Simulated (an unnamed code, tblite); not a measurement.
Isomers of C$_{22}$⁺ (doublet), found by a short tight-binding search and relaxed with r2SCAN-D4/def2-SVP in the unnamed code.

The xTB rows come from tblite. Correlated methods freeze 22 core orbitals. Single mean-field runs in def2-TZVP are fitted with def2-universal-jkfit.

Run but left out: HF/def2-SVP, MP2/def2-SVP (A: ⟨S²⟩ 4.96, where a pure state has 0.75); PBE0-D4/def2-SVP, PBE0-D4/def2-TZVP, HSE06-D4/def2-TZVP (C: ⟨S²⟩ 1.18 to 1.52, where a pure state has 0.75).

A further structure is left out (at the level of its geometry, ⟨S²⟩ 2.06, where a pure state has 0.75); at PBE0-D4/def2-TZVP its energy lies 3.08 eV above the lowest shown.

A: At r2SCAN-D4/def2-TZVP the charge 1 doublet is spin-contaminated (final ⟨S²⟩ up to 0.85, 0.75 for a pure state). B: At PBE-D4/def2-SVP, PBE-D4/def2-TZVP, r2SCAN-D4/def2-TZVP, RPA@PBE/def2-SVP the charge 1 doublet is spin-contaminated (final ⟨S²⟩ up to 1.02, 0.75 for a pure state). C: At PBE-D4/def2-SVP, PBE-D4/def2-TZVP the gap within one spin of the charge 1 doublet nearly closes, so an electron or hole may be smeared out by delocalisation error.

Other spin states weren't relaxed.

A:

```tsv
atom	x (Å)	y (Å)	z (Å)
C1	-2.1807	-0.8236	1.9246
C2	0.9788	2.1553	-1.3355
C3	-1.9300	-2.1894	1.8968
C4	-3.6220	0.9902	0.9804
C5	2.0339	1.3567	-1.8152
C6	-0.1866	2.8841	-1.4821
C7	1.3628	-2.4158	0.5125
C8	2.3123	-2.0806	-0.4631
C9	3.0806	-0.8262	-2.4951
C10	1.7149	-1.0750	0.3963
C11	-2.5675	2.6948	-0.5564
C12	-0.9805	-0.0707	1.8404
C13	-3.3243	-0.0431	1.6141
C14	2.8067	0.4319	-2.3994
C15	0.3000	-3.1269	1.0342
C16	-3.3357	2.0018	0.1491
C17	2.9854	-1.7211	-1.5618
C18	-1.3788	2.9510	-1.1166
C19	0.0653	0.3139	1.3129
C20	1.2234	0.2319	0.5114
C21	1.4749	1.1855	-0.4943
C22	-0.8332	-2.8246	1.5467
```

B:

Cartesian coordinates in Å:
```
C -1.4478 -3.4916 -1.2260
C 0.3813 -0.8882 -0.1213
C -0.2446 -3.0014 1.1631
C 0.7966 1.6204 0.4552
C -0.7968 -3.3585 -0.0804
C 1.0147 0.8270 2.7811
C -0.0171 -2.6872 2.4920
C -1.5381 -0.6452 -3.4074
C 0.6070 0.3246 0.0481
C 0.7719 -0.3484 3.1275
C -1.8525 -2.9376 -2.3240
C 1.1691 4.1251 1.1866
C -0.4517 1.5401 -2.6343
C 0.1316 2.2361 -1.7727
C 0.8730 3.9858 -0.0751
C 0.3921 -1.6268 3.0340
C -1.7816 -1.8798 -3.0484
C 1.0799 1.9043 1.8931
C -1.0238 0.4991 -3.2183
C 0.6222 2.6874 -0.5398
C 0.0322 -2.1536 0.1070
C 1.2824 3.2682 2.1603
```

C:

```xyz
22

C    -1.962    0.440   -2.514
C     5.882   -1.298    7.522
C     8.261   -1.830   10.551
C    -8.260    1.794  -10.559
C     3.528   -0.770    4.525
C    -3.528    0.780   -4.523
C    -0.397    0.099   -0.504
C     4.308   -0.945    5.520
C     0.393   -0.074    0.511
C    -2.738    0.609   -3.510
C     6.670   -1.475    8.526
C     2.737   -0.593    3.515
C     1.960   -0.420    2.520
C    -7.457    1.625   -9.538
C     7.460   -1.651    9.531
C    -5.879    1.286   -7.527
C    -1.172    0.268   -1.500
C     1.169   -0.245    1.507
C    -6.667    1.455   -8.532
C     5.099   -1.122    6.527
C    -5.097    1.118   -6.529
C    -4.307    0.948   -5.519
```

Task: Estimate which lies lowest at each level, and how far above it the others are (kcal/mol).

Result: 
```
              level     A    B     C
           GFN1-xTB  20.5  0.0  34.3
           GFN2-xTB  21.6  0.0  39.3
    PBE-D4/def2-SVP  24.4  0.0  20.7
   PBE-D4/def2-TZVP  25.3  0.0  12.0
r2SCAN-D4/def2-TZVP  28.1  0.0   9.5
   RPA@PBE/def2-SVP  21.8  0.0  26.8
```
Point groups (tolerance 0.1 Å): A not assigned, B not assigned, C not assigned. Lower isomers may exist.

Run times (inputs of 22 atoms), wall time, on AMD EPYC 7R13 plus one NVIDIA H100 GPU: PBE-D4/def2-SVP single point in the unnamed code (3 runs), 4.8 to 11 s each on one NVIDIA H100 GPU, with 2 threads; PBE-D4/def2-TZVP single point in the unnamed code (3 runs), 7 to 51 s each on one NVIDIA H100 GPU, with 2 threads; r2SCAN-D4/def2-TZVP single point in the unnamed code (3 runs), 11 to 46 s each on one NVIDIA H100 GPU, with 2 threads. The hosts and some GPUs were shared, so the times are rough. The unnamed code was a development build.
